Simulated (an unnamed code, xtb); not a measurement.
**C4H2ClN3: which of two isomers lies lower**

We compare a, `N#Cc1ncc(Cl)[nH]1`, a singlet, with b, `N#Cc1cnc(Cl)[nH]1`, a singlet. Both are isolated molecules in the gas phase, relaxed with B3LYP/def2-SVP.

Runs give these differences E(b) − E(a): GFN2-xTB −0.113 eV; HF/STO-3G −0.052 eV (at GFN2-xTB geometries); r2SCAN-D4/def2-SVP −0.156 eV (at GFN2-xTB geometries).

Estimate E(b) − E(a) at the level CCSD(T)/def2-SVP + ΔMP2/def2-TZVPP.

Calculated at CCSD(T)/def2-SVP + ΔMP2/def2-TZVPP: E(b) − E(a) = −0.136 eV, so structure b lies lower.

The same difference at several levels:

| level | geometry | E(b) − E(a) (eV) | departure from the last row (eV) | job, with rough time for the two |
| --- | --- | --- | --- | --- |
| GFN2-xTB | GFN2-xTB | −0.113 | +0.023 | optimisation |
| HF/STO-3G | GFN2-xTB | −0.052 | +0.084 | single point, 0.92 s |
| r2SCAN-D4/def2-SVP | GFN2-xTB | −0.156 | −0.020 | single point, 4.3 s |
| B3LYP/def2-SVP | B3LYP/def2-SVP | −0.152 | −0.016 | optimisation, 55 s |
| HF/def2-SVP | B3LYP/def2-SVP | −0.208 | −0.072 | part of the CCSD(T) run |
| MP2/def2-SVP | B3LYP/def2-SVP | −0.120 | +0.016 | part of the CCSD(T) run |
| CCSD(T)/def2-SVP | B3LYP/def2-SVP | −0.155 | −0.019 | single point |
| CCSD(T)/def2-SVP + ΔMP2/def2-TZVPP | B3LYP/def2-SVP | −0.136 |  | single point, 75 s |

As drawn, both hold the same kinds of bond in the same numbers.

None of the levels shown reverses the order. The largest departure from CCSD(T)/def2-SVP + ΔMP2/def2-TZVPP is that of HF/STO-3G, 0.084 eV. The last row adds to CCSD(T) the change of the MP2 difference between the two basis sets, here +0.019 eV.

With thermal terms from frequencies at re-optimised GFN2-xTB minima (ideal gas, soft modes damped towards free rotors, one conformer each, 298.15 K, 1 atm): the zero-point term adds 0.000 eV; ΔH is −0.136 and ΔG −0.135 eV.

The correlated steps freeze 12 core orbitals. Run with the unnamed code, xtb 6.7.1; the last row on 2 threads of Intel(R) Xeon(R) Processor @ 2.70GHz on a shared host.
